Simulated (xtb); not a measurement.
C$_{4}$H$_{13}$OSi$_{2}$, charge +1, singlet, geometry from GFN2-xTB (a state made from the parent by changing its charge); GFN2-xTB in xtb.

The xtb input:
```
$ xtb mol.xyz --gfn 2 --chrg 1 --json

# file mol.xyz
20

C      2.86515613    -0.96154363     0.61130205
Si     1.55035669     0.17095118    -0.10480136
C      1.87778186     1.70436206    -1.13878481
O      0.06605082    -0.19759096     0.18624518
Si    -1.62845232    -0.52782508     0.44122636
C     -2.31400278     1.12660654     1.04837335
C     -2.22017945    -1.06852531    -1.27129565
H      3.31049285    -0.53127624     1.50783718
H      2.44733487    -1.93069133     0.88608136
H      3.67770529    -1.13097146    -0.09361661
H      1.01215334     2.36732624    -1.15514938
H      2.10906473     1.44260372    -2.17092771
H      2.72803022     2.26995542    -0.76051092
H     -1.51844973    -1.58093673     1.44480244
H     -3.35720140     1.02680467     1.33288060
H     -2.26377103     1.89653478     0.28089414
H     -1.77712957     1.49405564     1.91964961
H     -3.26413024    -1.36553785    -1.23888408
H     -2.13621373    -0.26793822    -2.00360067
H     -1.65548810    -1.91836414    -1.64693723
```

Output, abridged:

```
   ID    Z sym.   atoms
    1    6 C      1, 3, 6, 7
    2   14 Si     2, 5
    3    8 O      4
    4    1 H      8-20

           -------------------------------------------------
          |                Calculation Setup                |
           -------------------------------------------------

           -------------------------------------------------
          |                 G F N 2 - x T B                 |
           -------------------------------------------------

          ...................................................
          :                      SETUP                      :
          :.................................................:
          :  # basis functions                  53          :
          :  # atomic orbitals                  51          :
          :  # shells                           29          :
          :  # electrons                        42          :
          :  max. iterations                   250          :
          :  Hamiltonian                  GFN2-xTB          :
          :  restarted?                      false          :
          :  GBSA solvation                  false          :
          :  PC potential                    false          :
          :  electronic temp.          300.0000000     K    :
          :  accuracy                    1.0000000          :
          :  -> integral cutoff          0.2500000E+02      :
          :  -> integral neglect         0.1000000E-07      :
          :  -> SCF convergence          0.1000000E-05 Eh   :
          :  -> wf. convergence          0.1000000E-03 e    :
          :  Broyden damping             0.4000000          :
          :  net charge                          1          :
          :  unpaired electrons                  0          :
          ...................................................

 iter      E             dE          RMSdq      gap      omega  full diag
   1    -22.5228199 -0.225228E+02  0.600E+00    5.33       0.0  T
   2    -22.6724131 -0.149593E+00  0.551E+00    3.18       1.0  T
   3    -22.6897309 -0.173178E-01  0.378E+00    3.42       1.0  T
   4    -22.6753896  0.143412E-01  0.169E+00    2.58       1.0  T
   5    -22.6912655 -0.158758E-01  0.470E-01    3.46       1.0  T
   6    -22.6932167 -0.195122E-02  0.304E-01    3.20       1.0  T
   7    -22.6934675 -0.250851E-03  0.108E-01    3.27       1.0  T
   8    -22.6934500  0.175619E-04  0.704E-02    3.34       1.0  T
[...]
         :: total energy             -22.395987705970 Eh    ::
[...]
     #   Z sym  total        # sym  WBO       # sym  WBO       # sym  WBO
 ---------------------------------------------------------------------------
     1   6 C    3.982 --     2 Si   0.990    10 H    0.959     8 H    0.953
                             9 H    0.945
     2  14 Si   3.789 --     4 O    1.553     1 C    0.990     3 C    0.990
     3   6 C    3.983 --     2 Si   0.990    13 H    0.958    12 H    0.953
                            11 H    0.946
     4   8 O    2.438 --     2 Si   1.553     5 Si   0.697
     5  14 Si   3.635 --     6 C    0.947     7 C    0.946    14 H    0.879
                             4 O    0.697
     6   6 C    3.986 --    15 H    0.981    17 H    0.974    16 H    0.967
                             5 Si   0.947
     7   6 C    3.986 --    18 H    0.981    20 H    0.974    19 H    0.967
                             5 Si   0.946
     8   1 H    0.988 --     1 C    0.953
     9   1 H    0.986 --     1 C    0.945
    10   1 H    0.988 --     1 C    0.959
    11   1 H    0.986 --     3 C    0.946
    12   1 H    0.988 --     3 C    0.953
    13   1 H    0.988 --     3 C    0.958
    14   1 H    0.998 --     5 Si   0.879
    15   1 H    0.995 --     6 C    0.981
    16   1 H    0.995 --     6 C    0.967
    17   1 H    0.996 --     6 C    0.974
    18   1 H    0.995 --     7 C    0.981
    19   1 H    0.995 --     7 C    0.967
    20   1 H    0.996 --     7 C    0.974
 ---------------------------------------------------------------------------

Topologies differ in total number of bonds
Writing topology from bond orders to xtbtopo.mol

molecular dipole:
                 x           y           z       tot (Debye)
 q only:        1.410       0.166      -0.105
   full:        1.662       0.310      -0.231       4.337
molecular quadrupole (traceless):
                xx          xy          yy          xz          yz          zz
 q only:       14.603       2.424      -5.834      -1.905      -2.963      -8.769
  q+dip:       14.404       1.607      -5.607      -1.190      -3.321      -8.797
   full:       15.408       2.496      -6.969      -1.727      -1.019      -8.439

           -------------------------------------------------
          | TOTAL ENERGY              -22.395987705970 Eh   |
          | GRADIENT NORM               0.000051048444 Eh/α |
          | HOMO-LUMO GAP               3.296022297303 eV   |
           -------------------------------------------------

normal termination of xtb
```
